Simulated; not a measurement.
# Two structures, one formula

The two ends of one reaction step of CH8AlNO, closed shell (PBE0-D4/def2-TZVP).

A:

| atom | x (Å) | y (Å) | z (Å) |
| --- | --- | --- | --- |
| Al1 | -0.3814 | 0.3729 | 0.1408 |
| H2 | 1.6261 | -0.2802 | -1.8112 |
| C3 | 0.4656 | -0.9282 | 1.3156 |
| N4 | -1.7502 | -0.0544 | -0.8888 |
| H5 | 1.6681 | 0.4591 | -1.7003 |
| O6 | 0.0798 | 2.0128 | 0.0759 |
| H7 | 1.5558 | -0.8426 | 1.2949 |
| H8 | 0.1543 | -0.7870 | 2.3555 |
| H9 | 0.2084 | -1.9540 | 1.0377 |
| H10 | -2.1534 | -0.9732 | -0.9595 |
| H11 | -2.2382 | 0.5911 | -1.4876 |
| H12 | 0.7652 | 2.3838 | 0.6269 |

B:

```json
{"atom": "Al1", "x (Å)": "0.0299", "y (Å)": "-0.2213", "z (Å)": "-0.5763"}
{"atom": "H2", "x (Å)": "1.0336", "y (Å)": "-0.3003", "z (Å)": "-1.8292"}
{"atom": "C3", "x (Å)": "0.5126", "y (Å)": "-0.9579", "z (Å)": "1.1860"}
{"atom": "N4", "x (Å)": "-1.7081", "y (Å)": "-0.2126", "z (Å)": "-0.9853"}
{"atom": "H5", "x (Å)": "1.3544", "y (Å)": "1.9249", "z (Å)": "-0.7565"}
{"atom": "O6", "x (Å)": "0.6053", "y (Å)": "1.7223", "z (Å)": "-0.1845"}
{"atom": "H7", "x (Å)": "1.5634", "y (Å)": "-0.7922", "z (Å)": "1.4494"}
{"atom": "H8", "x (Å)": "-0.0977", "y (Å)": "-0.5404", "z (Å)": "1.9961"}
{"atom": "H9", "x (Å)": "0.3559", "y (Å)": "-2.0410", "z (Å)": "1.2131"}
{"atom": "H10", "x (Å)": "-2.4571", "y (Å)": "-0.3827", "z (Å)": "-0.3349"}
{"atom": "H11", "x (Å)": "-2.0836", "y (Å)": "-0.0490", "z (Å)": "-1.9045"}
{"atom": "H12", "x (Å)": "0.8916", "y (Å)": "1.8502", "z (Å)": "0.7265"}
```

Program: an electronic-structure code. Basis: def2-TZVPP. Cores are frozen in the correlated methods. B3LYP uses VWN-RPA correlation.

Task: Which structure is lower at CCSD(T), and by how much? (To be estimated.)

Result: By the calculation: A, by 57.4 kJ/mol (electronic energy, against the other). By their contacts, A is a complex of CH₆AlNO ([CH3][Al]([NH2])[OH]) + H₂ and B is CH₈AlNO ([CH3][AlH]([NH2])[OH2]).

All methods give the same order:

```csv
method,E(B) − E(A) (kJ/mol)
SPW92,40.6
PBE-D4,57.2
BLYP-D4,69.7
r2SCAN-D4,60.4
B97M-V,46.7
PBE0-D4,51.7
B3LYP-D4,63.8
r2SCAN0-D4,55.4
BHLYP-D4,57.6
CAM-B3LYP-D4,59.2
wB97X-V,55.5
wB97M-V,56.4
B2PLYP,64.1
PBE-QIDH,53.2
RPA on PBE,57.7
HF,56.1
MP2,64.1
CCSD,56.6
CCSD(T),57.4
```

The T1 diagnostic stays at or below 0.011.

Labels in which every atom is bracketed show which atoms are joined, not bond orders.

For scale, one of the runs: CCSD(T)/def2-TZVPP, 247 basis functions, launched by `dft run in.yaml --threads 4 --pin off --events-out ev --progress --plain --max-ram 9574MiB`. Time: 2.7 min of wall clock on 4 CPU threads of an Arm Neoverse N1; the host was shared. Peak host memory: 5.1 GiB.
